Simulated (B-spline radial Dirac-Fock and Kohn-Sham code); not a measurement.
# Ionisation energies of protactinium ions, computed and tabulated

Level of theory: ΔSCF Dirac-Fock with Breit, self-energy and vacuum polarisation, finite nucleus, configuration average; a radial B-spline solver. Each value is the difference of the configuration-average energies of two neighbouring ions in their tabulated ground configurations. Correlation energy is missing from these numbers. NIST's values refer to the lowest levels; many for high charge states are themselves semi-empirical or theoretical. Where a p, d or f shell is open in either ion the computed value averages over both j values and all terms, while the table refers to the lowest levels; that difference holds spin-orbit splitting (largest in heavy or highly charged ions), term energies where several electrons share open shells, and correlation, and it can reach 10 % or more.

```tsv
ion	configuration	computed (eV)	NIST (eV)	kind	NIST − computed (eV)
Pa⁶⁶⁺	[Ar] 3d7	7767.9	7690 ± 40	theoretical	-77.86
Pa⁶⁷⁺	[Ar] 3d6	7942.7	7870 ± 40	theoretical	-72.74
Pa⁶⁸⁺	[Ar] 3d5	8119.2	8040 ± 50	theoretical	-79.21
Pa⁶⁹⁺	[Ar] 3d4	8297.3	8410 ± 50	theoretical	+112.72
Pa⁷⁰⁺	[Ar] 3d3	8476.9	8590 ± 60	theoretical	+113.06
Pa⁷¹⁺	[Ar] 3d2	8658.2	8780 ± 60	theoretical	+121.80
Pa⁷²⁺	[Ar] 3d1	8841.1	8960 ± 70	theoretical	+118.95
Pa⁷³⁺	[Ne] 3s2 3p6	9786.0	9460 ± 90	theoretical	-325.97
Pa⁷⁴⁺	[Ne] 3s2 3p5	9950.2	9620 ± 90	theoretical	-330.19
Pa⁷⁵⁺	[Ne] 3s2 3p4	10115.4	9790 ± 100	theoretical	-325.45
Pa⁷⁶⁺	[Ne] 3s2 3p3	10281.7	9950 ± 110	theoretical	-331.71
Pa⁷⁷⁺	[Ne] 3s2 3p2	10449.0	11100 ± 120	theoretical	+651.01
Pa⁷⁸⁺	[Ne] 3s2 3p1	10617.3	11290 ± 120	theoretical	+672.72
Pa⁷⁹⁺	[Ne] 3s2	11659.7	11660 ± 140	theoretical	+0.33
Pa⁸⁰⁺	[Ne] 3s1	11836.3	11840 ± 150	theoretical	+3.74
Pa⁸¹⁺	[He] 2s2 2p6	25893.0	24660 ± 160	theoretical	-1233.03
Pa⁸²⁺	[He] 2s2 2p5	26348.6	25080 ± 170	theoretical	-1268.63
Pa⁸³⁺	[He] 2s2 2p4	26808.0	25540 ± 190	theoretical	-1267.98
Pa⁸⁴⁺	[He] 2s2 2p3	27271.1	25970 ± 200	theoretical	-1301.09
Pa⁸⁵⁺	[He] 2s2 2p2	27738.0	30230 ± 220	theoretical	+2492.04
Pa⁸⁶⁺	[He] 2s2 2p1	28208.6	30800 ± 240	theoretical	+2591.38
Pa⁸⁹⁺	1s2	126297.2	126304.8 ± 0.7	theoretical	+7.61
Pa⁹⁰⁺	1s1	128506.3	128507 ± 3	theoretical	+0.68
```
